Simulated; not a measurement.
System: CH7ClNSi2 (charge -1, singlet). It need not be the lowest isomer of its formula. Whether it binds its extra electron was not tested at this geometry. 
Structure (B3LYP-D3(BJ)/def2-TZVP minimum search):
```
N
Si 1 1.6177
Si 1 1.6462 2 150.19
H 2 1.4947 1 114.61 3 -173.27
H 3 1.5066 1 113.20 2 -166.30
H 3 1.5073 5 103.18 1 126.42
H 3 1.5125 5 102.68 6 106.60
C 2 1.8905 4 106.18 1 131.87
H 8 1.0925 2 110.14 4 170.16
H 8 1.0932 9 108.49 2 122.36
H 8 1.0939 9 108.05 10 117.79
Cl 2 2.1829 4 99.59 1 -123.90
```
Charge -1, spin multiplicity 1.

Basis-set convergence of Hartree-Fock and CCSD correlation energies (hartree) with the program. Valence correlation only, unless marked. Spin-orbit coupling is left out. Non-relativistic.

```csv
basis,functions,E(HF),"E(corr, CCSD)"
aug-cc-pV(D+d)Z,205,-1133.92030,-0.76927
aug-cc-pV(T+d)Z,418,-1133.99095,-0.91398
aug-cc-pV(Q+d)Z,749,-1134.00666,-0.96122
```

Extrapolating the two largest sets (X = 3 and 4) as X^-3: E(corr) = (64·(-0.96122) - 27·(-0.91398))/37 = -0.9957 Eh, an estimate of the basis-set limit. The largest set recovers 96.5 % of it, the smallest 77.3 %.
